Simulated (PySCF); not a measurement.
PySCF job for In(H)2(Me)(HOMe) (C2H9InO), SMILES OC.[InH2][CH3] (of its parts, which are bonded in the computed structure), neutral, multiplicity 1, TDDFT-PBE/def2-SVPD. Geometry optimised at PBE0-D3(BJ)/def2-SVP. The structure was generated by enumeration; whether it is a known compound was not checked. The def2 effective core potentials stand for the cores of In; spin–orbit coupling is left out.

```python
import numpy as np
from pyscf import gto, scf, dft, tdscf

mol = gto.M(
    atom='''
    In    0.51030163   -0.01162498    0.44076854
    H     0.64655871   -1.75667840    0.39790281
    H     1.89582488    0.93286041   -0.05142948
    C    -1.12845795    0.89509684    1.53880109
    H    -1.25889392    1.94889851    1.25287623
    H    -0.92904142    0.85517660    2.62100901
    H    -2.07059081    0.35718768    1.35315901
    C    -1.37395577   -0.85146762   -2.18588377
    O    -0.45214972    0.13117639   -1.75394064
    H    -1.83456309   -0.56660953   -3.14539160
    H    -2.16360724   -0.90956574   -1.42540712
    H    -0.90606267   -1.84553372   -2.27807440
    H     0.24727590    0.24270161   -2.40828199
    ''',
    basis='def2-SVPD',
    ecp={'In': 'def2-svp'},
    charge=0,
    spin=0,
    max_memory=1600,
    verbose=4,
)
mf = dft.RKS(mol, xc='pbe').density_fit(auxbasis='def2-universal-jkfit')
mf.grids.level = 3
mf.conv_tol = 1e-9
mf.max_cycle = 100
mf.kernel()
mf.grids = dft.Grids(mol).set(level=1).build(with_non0tab=True)  # coarser grid for the response kernel
td = tdscf.TDDFT(mf)
td.singlet = True
td.nstates = 10
td.conv_tol = 1e-4
td.positive_eig_threshold = 1e-6
td.kernel(x0=td.get_init_guess(mf, 15))
td.analyze()
tt = tdscf.TDA(mf)
tt.singlet = False
tt.nstates = 4
tt.conv_tol = 1e-4
tt.positive_eig_threshold = 1e-6
tt.kernel(x0=tt.get_init_guess(mf, 9))
tt.analyze(verbose=3)
```

Program output:

```
PySCF version 2.14.0

[INPUT] verbose = 4
[INPUT] num. atoms = 13
[INPUT] num. electrons = 50
[INPUT] charge = 0
[INPUT] spin (= nelec alpha-beta = 2S) = 0
[INPUT] symmetry False subgroup None
[INPUT] Mole.unit = angstrom
[INPUT] Symbol           X                Y                Z      unit          X                Y                Z       unit  Magmom
[INPUT]  1 In     0.510301630000  -0.011624980000   0.440768540000 AA    0.964330321619  -0.021968028404   0.832931824924 Bohr   0.0
[INPUT]  2 H      0.646558710000  -1.756678400000   0.397902810000 AA    1.221818885352  -3.319641064939   0.751927335095 Bohr   0.0
[INPUT]  3 H      1.895824880000   0.932860410000  -0.051429480000 AA    3.582589803336   1.762850687349  -0.097187631929 Bohr   0.0
[INPUT]  4 C     -1.128457950000   0.895096840000   1.538801090000 AA   -2.132476468588   1.691487882564   2.907912620282 Bohr   0.0
[INPUT]  5 H     -1.258893920000   1.948898510000   1.252876230000 AA   -2.378964728680   3.682884428473   2.367592942678 Bohr   0.0
[INPUT]  6 H     -0.929041420000   0.855176600000   2.621009010000 AA   -1.755633842177   1.616049562137   4.952989198917 Bohr   0.0
[INPUT]  7 H     -2.070590810000   0.357187680000   1.353159010000 AA   -3.912849546941   0.674986890269   2.557099931888 Bohr   0.0
[INPUT]  8 C     -1.373955770000  -0.851467620000  -2.185883770000 AA   -2.596400112566  -1.609040605735  -4.130721665432 Bohr   0.0
[INPUT]  9 O     -0.452149720000   0.131176390000  -1.753940640000 AA   -0.854439138099   0.247887451109  -3.314467448344 Bohr   0.0
[INPUT] 10 H     -1.834563090000  -0.566609530000  -3.145391600000 AA   -3.466821798336  -1.070736831269  -5.943928678507 Bohr   0.0
[INPUT] 11 H     -2.163607240000  -0.909565740000  -1.425407120000 AA   -4.088625124726  -1.718830140887  -2.693629072805 Bohr   0.0
[INPUT] 12 H     -0.906062670000  -1.845533720000  -2.278074400000 AA   -1.712210297992  -3.487553284450  -4.304936707383 Bohr   0.0
[INPUT] 13 H      0.247275900000   0.242701610000  -2.408281990000 AA    0.467283728205   0.458639572891  -4.550993391823 Bohr   0.0

nuclear repulsion = 205.400976037943
number of shells = 73
number of NR pGTOs = 250
number of NR cGTOs = 167
basis = def2-SVPD
ecp = {'In': 'def2-svp'}


[settings echo left out]
init E= -325.014155800106
  HOMO = -0.590907168059886  LUMO = -0.541576020618944  gap/eV = 1.34237
cycle= 1 E= -345.189464446548  delta_E= -20.2  |g|= 2.44  |ddm|= 15.6
  HOMO = 0.0638219915449631  LUMO = 0.072928495929845  gap/eV = 0.24780
cycle= 2 E= -301.935543352405  delta_E= 43.3  |g|= 8.31  |ddm|=  101
  HOMO = -0.206320414581424  LUMO = -0.19030689891942  gap/eV = 0.43575
cycle= 3 E= -345.909452879035  delta_E=  -44  |g|= 1.48  |ddm|=  101
  HOMO = -0.265198866849239  LUMO = -0.11692524376345  gap/eV = 4.03473
cycle= 4 E= -346.306170602898  delta_E= -0.397  |g|= 1.23  |ddm|= 3.04
  HOMO = -0.203579986415343  LUMO = -0.0520917259004143  gap/eV = 4.12221
cycle= 5 E= -346.604498393054  delta_E= -0.298  |g|= 0.359  |ddm|= 1.29
  HOMO = -0.2079770875382  LUMO = -0.0439597999703558  gap/eV = 4.46314
cycle= 6 E= -346.620591896014  delta_E= -0.0161  |g|= 0.212  |ddm|= 0.527
  HOMO = -0.21921306164421  LUMO = -0.0461907937163524  gap/eV = 4.70818
cycle= 7 E= -346.630801231979  delta_E= -0.0102  |g|= 0.0339  |ddm|= 0.228
  HOMO = -0.214969653405989  LUMO = -0.0462334621019593  gap/eV = 4.59155
cycle= 8 E= -346.631065798298  delta_E= -0.000265  |g|= 0.0141  |ddm|= 0.0619
  HOMO = -0.215984171985957  LUMO = -0.0460708512004615  gap/eV = 4.62358
cycle= 9 E= -346.631117502411  delta_E= -5.17e-05  |g|= 0.00411  |ddm|= 0.0212
  HOMO = -0.215676113216798  LUMO = -0.046185114694115  gap/eV = 4.61208
cycle= 10 E= -346.631122311839  delta_E= -4.81e-06  |g|= 0.000744  |ddm|= 0.00597
  HOMO = -0.215732447439955  LUMO = -0.0462114688776403  gap/eV = 4.61290
cycle= 11 E= -346.631122504188  delta_E= -1.92e-07  |g|= 0.000126  |ddm|= 0.00141
  HOMO = -0.215731794779171  LUMO = -0.0462087253137611  gap/eV = 4.61296
cycle= 12 E= -346.631122509335  delta_E= -5.15e-09  |g|= 4.7e-05  |ddm|= 0.000286
  HOMO = -0.215736940400791  LUMO = -0.0462086838265883  gap/eV = 4.61310
cycle= 13 E= -346.631122510026  delta_E= -6.9e-10  |g|= 8.44e-06  |ddm|= 8.84e-05
  HOMO = -0.215735017604748  LUMO = -0.04620782319558  gap/eV = 4.61307
Extra cycle  E= -346.631122510015  delta_E= 1.14e-11  |g|= 1.12e-05  |ddm|= 3.6e-05
converged SCF energy = -346.631122510015
tot grids = 45880
Overwritten attributes  positive_eig_threshold  of <class 'pyscf.tdscf.rks.CasidaTDDFT'>


******** <class 'pyscf.tdscf.rks.CasidaTDDFT'> for <class 'pyscf.df.df_jk.DFRKS'> ********
nstates = 10 singlet
deg_eia_thresh = 1.000e-03
wfnsym = None
conv_tol = 0.0001
eigh lindep = 1e-12
eigh level_shift = 0
eigh max_cycle = 100


Excitation energies (eV)
[4.66544408 4.93413091 5.61893852 5.85933686 6.07947026 6.31533819
 6.40774771 6.44447082 6.55614641 6.59747334]

** Singlet excitation energies and oscillator strengths **
Excited State   1:      4.66544 eV    265.75 nm  f=0.0059
      25 -> 26        0.70578
Excited State   2:      4.93413 eV    251.28 nm  f=0.0034
      24 -> 26        0.70552
Excited State   3:      5.61894 eV    220.65 nm  f=0.0048
      25 -> 27        0.68924
      25 -> 28        0.13713
Excited State   4:      5.85934 eV    211.60 nm  f=0.0130
      24 -> 27        0.69007
      24 -> 28        0.13301
Excited State   5:      6.07947 eV    203.94 nm  f=0.0041
      25 -> 28       -0.46680
      25 -> 29       -0.51161
      25 -> 30       -0.12270
Excited State   6:      6.31534 eV    196.32 nm  f=0.1051
      24 -> 28       -0.17742
      25 -> 28       -0.28639
      25 -> 29        0.39214
      25 -> 30       -0.45670
Excited State   7:      6.40775 eV    193.49 nm  f=0.0066
      24 -> 29        0.69226
Excited State   8:      6.44447 eV    192.39 nm  f=0.0201
      23 -> 26       -0.12612
      24 -> 28        0.53994
      24 -> 30        0.33927
      25 -> 30       -0.22238
Excited State   9:      6.55615 eV    189.11 nm  f=0.2017
      24 -> 28       -0.12049
      25 -> 28        0.39022
      25 -> 29       -0.26166
      25 -> 30       -0.45772
      25 -> 37       -0.11077
Excited State  10:      6.59747 eV    187.93 nm  f=0.0350
      23 -> 26        0.68513
      24 -> 28        0.11727

** Transition electric dipole moments (AU) **
state          X           Y           Z        Dip. S.      Osc.
  1         0.0459     -0.0463     -0.2171      0.0514      0.0059
  2        -0.0946     -0.0928      0.1038      0.0283      0.0034
  3         0.0896     -0.0272     -0.1614      0.0348      0.0048
  4         0.1473      0.2588      0.0416      0.0904      0.0130
  5        -0.0808     -0.1422     -0.0274      0.0275      0.0041
  6         0.4745     -0.4724     -0.4808      0.6795      0.1051
  7        -0.0269      0.0905      0.1818      0.0420      0.0066
  8         0.2726      0.2304     -0.0098      0.1275      0.0201
  9        -0.8751      0.5108      0.4785      1.2556      0.2017
 10         0.2842      0.0258      0.3677      0.2167      0.0350

WARN: ECP detected. Skipping calculation of transition velocity and magnetic dipole moments, which have not yet been implemented.

Overwritten attributes  positive_eig_threshold  of <class 'pyscf.tdscf.rks.TDA'>


******** <class 'pyscf.tdscf.rks.TDA'> for <class 'pyscf.df.df_jk.DFRKS'> ********
nstates = 4 triplet
deg_eia_thresh = 1.000e-03
wfnsym = None
conv_tol = 0.0001
eigh lindep = 1e-12
eigh level_shift = 0
eigh max_cycle = 100


Excitation energies (eV)
[4.51799178 4.7213225  5.39394516 5.61246272]

** Triplet excitation energies and oscillator strengths **
Excited State   1:      4.51799 eV    274.42 nm  f=0.0000
Excited State   2:      4.72132 eV    262.60 nm  f=0.0000
Excited State   3:      5.39395 eV    229.86 nm  f=0.0000
Excited State   4:      5.61246 eV    220.91 nm  f=0.0000
```

Self-consistency was reached.

Cost: about 120 core-seconds (a rough figure).
